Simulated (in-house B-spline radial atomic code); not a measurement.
Inner levels of polonium as electrons are removed. A shift is the extra binding of the orbital against the neutral atom ([Xe] 4f14 5d10 6s2 6p1/2(2) 6p3/2(2)). The density at the nucleus is averaged over the nuclear charge. Computed with a radial B-spline atomic code at the basis-set limit: Dirac-Hartree-Fock, jj configuration that fills j = l - 1/2 first, finite nuclei.

A number in brackets counts the electrons of a j subshell.

| ion | configuration | shift of 3p1/2 (eV) | shift of 3s1/2 (eV) | shift of 1s1/2 (eV) | radius of 3p1/2 (bohr) | radius of 3s1/2 (bohr) | radius of 1s1/2 (bohr) | Σ<r²> (bohr²) |
| --- | --- | --- | --- | --- | --- | --- | --- | --- |
| Po47+ | [Kr] 4d3/2(1) | 2289.22 | 2281.52 | 2372.68 | 0.15635 | 0.16565 | 0.015539 | 1.7686 |
| Po48+ | [Ar] 3d10 4s2 4p6 | 2373.93 | 2365.75 | 2469.04 | 0.15616 | 0.16549 | 0.015539 | 1.6236 |
| Po49+ | [Ar] 3d10 4s2 4p1/2(2) 4p3/2(3) | 2456.88 | 2447.31 | 2568.24 | 0.15601 | 0.16536 | 0.015539 | 1.4735 |
| Po50+ | [Ar] 3d10 4s2 4p1/2(2) 4p3/2(2) | 2540.53 | 2529.53 | 2668.51 | 0.15586 | 0.16523 | 0.015539 | 1.3261 |
| Po51+ | [Ar] 3d10 4s2 4p1/2(2) 4p3/2(1) | 2624.86 | 2612.41 | 2769.86 | 0.1557 | 0.1651 | 0.015538 | 1.1813 |
| Po52+ | [Ar] 3d10 4s2 4p1/2(2) | ? | ? | ? | ? | ? | ? | ? |
| Po53+ | [Ar] 3d10 4s2 4p1/2(1) | ? | ? | ? | ? | ? | ? | ? |
| Po54+ | [Ar] 3d10 4s2 | 2884.22 | 2874.06 | 3099.65 | 0.15543 | 0.16459 | 0.015536 | 0.79317 |
| Po55+ | [Ar] 3d10 4s1 | 2973.48 | 2960.16 | 3208.34 | 0.15527 | 0.16461 | 0.015536 | 0.67039 |
| Po56+ | [Ar] 3d10 | 3063.36 | 3046.85 | 3318.04 | 0.1551 | 0.16449 | 0.015536 | 0.54958 |
| Po57+ | [Ar] 3d3/2(4) 3d5/2(5) | 3211.04 | 3187.82 | 3508.78 | 0.15438 | 0.16384 | 0.015536 | 0.51722 |
| Po58+ | [Ar] 3d3/2(4) 3d5/2(4) | ? | ? | ? | ? | ? | ? | ? |
| Po59+ | [Ar] 3d3/2(4) 3d5/2(3) | 3510.39 | 3473.37 | 3897.35 | 0.15294 | 0.16255 | 0.015536 | 0.45497 |
| Po60+ | [Ar] 3d3/2(4) 3d5/2(2) | 3662.04 | 3617.93 | 4095.19 | 0.15223 | 0.16191 | 0.015536 | 0.42504 |
| Po61+ | [Ar] 3d3/2(4) 3d5/2(1) | 3815.01 | 3763.69 | 4295.39 | 0.15152 | 0.16126 | 0.015536 | 0.39586 |
| Po62+ | [Ar] 3d3/2(4) | 3969.29 | 3910.64 | 4497.96 | 0.15082 | 0.16062 | 0.015536 | 0.36742 |
| Po63+ | [Ar] 3d3/2(3) | 4116.29 | 4060.71 | 4710.77 | 0.15015 | 0.15996 | 0.015536 | 0.34085 |

**Question.** Fill in the row of Po52+.

**Answer.** shift of 3p1/2 (eV): 2709.88; shift of 3s1/2 (eV): 2695.94; shift of 1s1/2 (eV): 2872.27; radius of 3p1/2 (bohr): 0.15555; radius of 3s1/2 (bohr): 0.16496; radius of 1s1/2 (bohr): 0.015538; Σ<r²> (bohr²): 1.0391.

**Question.** Fill in the row of Po53+.

**Answer.** shift of 3p1/2 (eV): 2796.7; shift of 3s1/2 (eV): 2784.65; shift of 1s1/2 (eV): 2985.33; radius of 3p1/2 (bohr): 0.15557; radius of 3s1/2 (bohr): 0.16478; radius of 1s1/2 (bohr): 0.015537; Σ<r²> (bohr²): 0.91502.

**Question.** Fill in the row of Po58+.

**Answer.** shift of 3p1/2 (eV): 3360.05; shift of 3s1/2 (eV): 3329.99; shift of 1s1/2 (eV): 3701.88; radius of 3p1/2 (bohr): 0.15366; radius of 3s1/2 (bohr): 0.1632; radius of 1s1/2 (bohr): 0.015536; Σ<r²> (bohr²): 0.48569.

Cost: 18 timed runs behind this needed 0.19 to 1.6 s of wall time each (median 0.4 s), on one thread (processor not recorded).
